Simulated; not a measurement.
The same path of BrH + H6N2Si (11 atoms, charge 0, multiplicity 1) was run 3 times with different band settings. Lost on the way: Si1–H2, Br10–H11. Made: Si1–Br10, H2–H11.

All numbers below come from an electronic-structure code, RKS BHLYP-D4/def2-SVP.

Relaxed end points:

```xyz
11
Properties=species:S:1:pos:R:3
Si 0.002 0.219 -0.313
H 0.386 0.034 1.120
H 1.257 0.562 -1.031
N -1.053 1.522 -0.658
H -1.995 1.557 -0.308
H -0.705 2.430 -0.913
N -0.777 -1.250 -0.713
H -0.579 -2.107 -0.225
H -1.161 -1.413 -1.628
Br 0.614 -3.051 2.292
H 0.586 -1.644 2.099
```

```xyz
11
Properties=species:S:1:pos:R:3
Si 0.483 -0.103 -0.714
H -1.636 -1.088 1.740
H 1.105 0.248 -2.005
N -0.415 1.257 -0.227
H -0.948 1.239 0.628
H -0.108 2.186 -0.460
N -0.542 -1.466 -0.640
H -0.177 -2.393 -0.505
H -1.445 -1.463 -1.088
Br 2.219 -0.670 0.603
H -1.962 -0.887 2.391
```

Common settings: optimiser quadratic models (default); start path through a guess of the saddle point; force threshold 0.05 eV/Å; iteration limit 60; end points relaxed.

| run | movable images | climbing image | spring |
| --- | --- | --- | --- |
| 1 | 9 | yes | 5.0 eV/Å² |
| 2 | 9 | yes | 2.0 to 10.0 eV/Å², energy-weighted |
| 3 | 1 | no | 5.0 eV/Å² |

Problem. What does each run give, and how far can it be trusted?

Solution. Run 1: converged after 27 iterations, highest image 1.180 eV above the first end. A vibrational analysis at the climbing image gives one clearly imaginary mode, 486i cm⁻¹: a first-order saddle point.
Run 2: converged after 16 iterations, highest image 1.180 eV above the first end. Another band between the same ends (9 images) ends at a top of the same energy, where a vibrational analysis finds 1 clearly imaginary mode.
Run 3: converged after 17 iterations, highest image 0.000 eV above the first end. The highest image is an end point: on this band no image between the ends rises above it. So few images can step over the top or miss a turn of the path.
The orbitals stay closed-shell, which can raise the energy where a bond breaks towards radicals; this wasn't checked here.

Wall-clock times: BHLYP-D4/def2-SVP relaxation (2 runs, 11 atoms), 38 to 39 s each; BHLYP-D4/def2-SVP vibrational analysis, 83 s; BHLYP-D4/def2-SVP path search (3 runs, 11 atoms), 35 s to 7.8 min each. They ran on 4 threads of Arm Neoverse V1. Launch command: `dft run input.yaml --threads 4 --pin off --max-ram 5120MiB --backend cpu --events-out ev --progress --plain --runs-dir out`. This isn't a like-for-like benchmark. The hosts were shared with other jobs. The program was a development build.
